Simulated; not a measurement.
Species: Th5+. Configuration: [Hg] 6p5.

Calculated with a radial shooting solver on a logarithmic mesh with Libxc functionals: scalar-relativistic Kohn-Sham, BLYP, spin-polarised, spherical densities, point nucleus; open shells are filled with parallel spins first (spin-orbit coupling, left out, can overturn this in heavy ions).

Energy parts (hartree):
part                       energy
total                 -26444.2367
kinetic                30864.0216
electron-nucleus      -66576.6106
Hartree                 9721.5176
exchange-correlation    -453.1653

Orbitals (lengths in bohr, moments of r in powers of bohr; <r^-3> diverges for s and p1/2; r(max) is where P^2 peaks):
1s up: occ. 1; eigenvalue (hartree) -4046.888; r(max) 0.008436; <r> 0.01408
1s down: occ. 1; eigenvalue (hartree) -4046.887; r(max) 0.008436; <r> 0.01408
2s up: occ. 1; eigenvalue (hartree) -751.8654; r(max) 0.04991; <r> 0.05918
2s down: occ. 1; eigenvalue (hartree) -751.8646; r(max) 0.04991; <r> 0.05918
2p up: occ. 3; eigenvalue (hartree) -629.1591; r(max) 0.04243; <r^-3> 43330; <r> 0.05486
2p down: occ. 3; eigenvalue (hartree) -629.1579; r(max) 0.04243; <r^-3> 43330; <r> 0.05486
3s up: occ. 1; eigenvalue (hartree) -189.7499; r(max) 0.1411; <r> 0.1527
3s down: occ. 1; eigenvalue (hartree) -189.7489; r(max) 0.1411; <r> 0.1527
3p up: occ. 3; eigenvalue (hartree) -155.5102; r(max) 0.1434; <r^-3> 10420; <r> 0.1565
3p down: occ. 3; eigenvalue (hartree) -155.5090; r(max) 0.1434; <r^-3> 10420; <r> 0.1565
3d up: occ. 5; eigenvalue (hartree) -124.8864; r(max) 0.1171; <r^-3> 1180; <r> 0.1422
3d down: occ. 5; eigenvalue (hartree) -124.8853; r(max) 0.1171; <r^-3> 1180; <r> 0.1422
4s up: occ. 1; eigenvalue (hartree) -49.01022; r(max) 0.3147; <r> 0.3316
4s down: occ. 1; eigenvalue (hartree) -49.00854; r(max) 0.3147; <r> 0.3316
4p up: occ. 3; eigenvalue (hartree) -37.82124; r(max) 0.3355; <r^-3> 2705; <r> 0.3565
4p down: occ. 3; eigenvalue (hartree) -37.81948; r(max) 0.3355; <r^-3> 2705; <r> 0.3565
4d up: occ. 5; eigenvalue (hartree) -26.24759; r(max) 0.3390; <r^-3> 277.7; <r> 0.3707
4d down: occ. 5; eigenvalue (hartree) -26.24566; r(max) 0.3390; <r^-3> 277.7; <r> 0.3707
4f up: occ. 7; eigenvalue (hartree) -13.85553; r(max) 0.2961; <r^-3> 61.19; <r> 0.3702
4f down: occ. 7; eigenvalue (hartree) -13.85350; r(max) 0.2961; <r^-3> 61.19; <r> 0.3701
5s up: occ. 1; eigenvalue (hartree) -12.15011; r(max) 0.6591; <r> 0.6965
5s down: occ. 1; eigenvalue (hartree) -12.14582; r(max) 0.6591; <r> 0.6965
5p up: occ. 3; eigenvalue (hartree) -8.73616; r(max) 0.7321; <r^-3> 621.4; <r> 0.7840
5p down: occ. 3; eigenvalue (hartree) -8.73194; r(max) 0.7322; <r^-3> 621.5; <r> 0.7838
5d up: occ. 5; eigenvalue (hartree) -5.06572; r(max) 0.8332; <r^-3> 51.34; <r> 0.9259
5d down: occ. 5; eigenvalue (hartree) -5.05912; r(max) 0.8331; <r^-3> 51.45; <r> 0.9246
6s up: occ. 1; eigenvalue (hartree) -3.36072; r(max) 1.399; <r> 1.498
6s down: occ. 1; eigenvalue (hartree) -3.33363; r(max) 1.395; <r> 1.496
6p up: occ. 3; eigenvalue (hartree) -2.47302; r(max) 1.636; <r^-3> 119.1; <r> 1.769
6p down: occ. 2; eigenvalue (hartree) -2.44283; r(max) 1.634; <r^-3> 119.3; <r> 1.771

The highest occupied level is 6p down at -66.473 eV. Summed over all electrons, <r^2> = 42.78 bohr^2, which gives a Langevin (diamagnetic) susceptibility term of -33.9 x 10^-6 cm^3/mol. The density falls to 0.001 e/bohr^3 at r = 3.37 bohr. For comparison, the ionisation energy in NIST's Atomic Spectra Database is 69 eV (theoretical). In exact Kohn-Sham theory the highest level is minus the ionisation energy, but local and semilocal functionals leave it too shallow, through self-interaction and a potential that decays too fast; potentials with the right tail come closer. Spin moment in Bohr magnetons: 1.

Cost: the run behind this took 0.42 s of wall time on one thread (processor not recorded).
